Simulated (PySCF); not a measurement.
A survey of ¹⁷O NMR shifts

[PySCF 2.14: GFN2-xTB structure; NMR shieldings at PBE0/pcSseg-1/GIAO; isolated molecule; no relativistic terms; fast rotation and ring inversion assumed for equivalent nuclei; a single conformation]

Shieldings were converted by a linear fit to measured shifts: ¹⁷O (scatter 10.7 ppm rms, 12.2 ppm with the 3 outliers that the fit left out vs liquid water, solution or neat liquid). A few per cent of atoms miss by over 2 rms, more outside the fitted compound classes.

Question: Give the ¹⁷O shifts of `CO[C@H](C)C#P`, `C=C1C=CC(=O)C=C1OC=O`, `C[C@@H]1CC2(CC[C@H]1O)CC2`, `CO[C@@H]1C[C@H]2C[C@@H]1[C@H](C)C2`, `CO[C@@H]1CC[C@H]2CC[C@@H]1C2`, `O[C@@H]1CC[C@@H]2CCC[C@@H]2C1`, `C[P@](=O)(CO)CC(F)(F)F`, `C=C(C)CO[C@H]1CCS1`.

Answer: 
| compound | environment | δ (ppm) |
| --- | --- | --- |
| CO[C@H](C)C#P | ether oxygen | 13.4 |
| [CH2:1]=[C:2]1[CH:3]=[CH:4][C:5](=[O:6])[CH:7]=[C:8]1[O:9][CH:10]=[O:11] | O6: ketone oxygen | 593.0 |
| [CH2:1]=[C:2]1[CH:3]=[CH:4][C:5](=[O:6])[CH:7]=[C:8]1[O:9][CH:10]=[O:11] | O11: ester carbonyl oxygen | 384.5 |
| [CH2:1]=[C:2]1[CH:3]=[CH:4][C:5](=[O:6])[CH:7]=[C:8]1[O:9][CH:10]=[O:11] | O9: ester alkoxy oxygen | 178.6 |
| C[C@@H]1CC2(CC[C@H]1O)CC2 | alcohol oxygen | 21.3 |
| CO[C@@H]1C[C@H]2C[C@@H]1[C@H](C)C2 | ether oxygen | -6.5 |
| CO[C@@H]1CC[C@H]2CC[C@@H]1C2 | ether oxygen | -0.2 |
| O[C@@H]1CC[C@@H]2CCC[C@@H]2C1 | alcohol oxygen | 26.1 |
| [CH3:1][P@:2](=[O:3])([CH2:4][OH:5])[CH2:6][C:7]([F:8])([F:9])[F:10] | O3: P=O oxygen | 44.1 |
| [CH3:1][P@:2](=[O:3])([CH2:4][OH:5])[CH2:6][C:7]([F:8])([F:9])[F:10] | O5: alcohol oxygen | -41.6 |
| C=C(C)CO[C@H]1CCS1 | ether oxygen | 54.8 |

Cost: 8 timed runs behind this (PBE0/pcSseg-1 NMR shielding; inputs of 13 to 26 atoms) took 12 to 94 s of wall time each (median 62 s), on one thread of various AMD EPYC, Arm Neoverse and Intel Xeon processors (where recorded). Some hosts were shared, so the times are rough.
